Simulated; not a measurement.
CH5FO2Si can be A, `O[SiH2]OCF`, or B, `C[Si](O)(O)F`.

Calculated with an electronic-structure code (gas phase, PBE0-D4/def2-TZVP geometries, no zero-point term in ΔE). CCSD(T)/CBS adds triple-zeta CCSD(T) − MP2 to the extrapolated MP2 energy (def2 sets, frozen cores). This one scheme is used for every species. Functionals use def2-TZVPP. B3LYP here is the variant with VWN-RPA as its local correlation; programs differ in this. Each species was taken in one conformer, which may not be the lowest.

A:

```xyz
10

O    -0.073   -1.728   -0.909
Si   -0.757   -0.871    0.311
O     0.207    0.382    0.795
C     0.686    1.383   -0.015
F    -0.342    2.191   -0.440
H     0.684   -2.279   -0.706
H    -0.909   -1.677    1.542
H    -2.041   -0.388   -0.233
H     1.171    0.985   -0.913
H     1.373    2.001    0.567
```

B:

```xyz
10

C     0.8929   -0.5941   -0.8901
Si   -0.2969    0.0279    0.3665
O     0.5476    0.6157    1.6247
O    -1.3035    1.2040   -0.1616
F    -1.2252   -1.1916    0.8298
H     1.5567   -1.3424   -0.4518
H     1.5051    0.2242   -1.2737
H     0.3686   -1.0546   -1.7303
H     0.0846    1.1713    2.2536
H    -2.1298    0.9396   -0.5671
```

(1) Which isomer does CCSD(T)/CBS put lower? Give the gap. (Estimate.)

(2) Give E(B) − E(A) in kJ/mol with B3LYP-D4, B3LYP, CCSD/def2-TZVPP, ωB97M-V, B2PLYP, r2SCAN-D4, CCSD(T)/def2-TZVPP. (Estimate.)

Largest T1 diagnostic: 0.012.

Results:

(1) Computed: B, by 328.6 kJ/mol.

(2) The calculation gave: B3LYP-D4 -312.8, B3LYP -310.1, CCSD/def2-TZVPP -321.5, ωB97M-V -321.1, B2PLYP -318.8, r2SCAN-D4 -323.9, CCSD(T)/def2-TZVPP -320.6. None reverses the order clearly.

In def2-TZVPP, CCSD(T) changes the Hartree–Fock value by −11.9 kJ/mol (the triples alone add +0.9 kJ/mol) and MP2 changes it by −25.0 kJ/mol. From PBE to PBE0 (25 % exact exchange), in def2-TZVPP and without D4, E(B) − E(A) moves by −9.0 kJ/mol.

Wall-clock times of runs on species here (10 atoms): PBE0-D4/def2-TZVPP single point (2 runs), 3.9 to 6.5 s each on 2 to 4 threads; r2SCAN-D4/def2-TZVPP single point (2 runs), 7 to 7.5 s each on 2 to 4 threads; PBE0-D4/def2-TZVP relaxation (2 runs), 20 s to 2.8 min each on 2 to 4 threads, plus one NVIDIA H100 GPU for one of the runs; PBE0-D4/def2-TZVP vibrational analysis, 1.8 min on one NVIDIA H100 GPU, with 2 threads. They ran on AMD EPYC 7R13 or Arm Neoverse N1. The hosts and some GPUs were shared, and the program was a development build.
